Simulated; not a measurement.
Species: Po34+. Configuration: [Kr] 4d10 4f4. All-electron calculation, scalar-relativistic Kohn-Sham, r2SCAN, spin-polarised, spherical densities, finite nucleus; open shells are filled with parallel spins first (spin-orbit coupling, left out, can overturn this in heavy ions); meta-GGA in the generalised Kohn-Sham scheme; Fermi nuclear charge, rms radius 5.5628 fm. Program: a radial shooting solver on a logarithmic mesh with Libxc functionals.

Normalised radial functions P(r) = r R(r), r in bohr:

```
   r/bohr * 4p down, o 4f down (the largest magnitude, 1.94, reaches the edge; | marks zero, & curves that meet)
 0.002254                             &
 0.002888                             o*
 0.003672                             o*
 0.004668                             o*
 0.005934                             o *
 0.007604                             o  *
 0.009666                             o   *
  0.01229                             o    *
  0.01562                             o      *
  0.02002                             o        *
  0.02545                             o          *
  0.03235                             o          *
  0.04113                             o          *
   0.0527                             |o     *
    0.067                             * o
  0.08517                     *       |   o
   0.1083              *              |      o
   0.1387             *               |          o
   0.1764                     *       |                o
   0.2242                             |      *              o
    0.285                             |                     *  o
   0.3653                             |                      o   *
   0.4643                             |                 o  *
   0.5903                             |          &
   0.7504                             |   *o
   0.9616                             |&
    1.222                             &
```

4p down: eigenvalue -1875.4 eV, 2 radial nodes at r = 0.0679, 0.200 bohr, <r> = 0.372 bohr, 90 % of the charge inside 0.533 bohr. 4f down (empty): eigenvalue -1319.3 eV, 0 radial nodes, <r> = 0.358 bohr, 90 % of the charge inside 0.540 bohr.

Time and hardware: the calculation behind this took 0.18 s on one thread (processor not recorded).
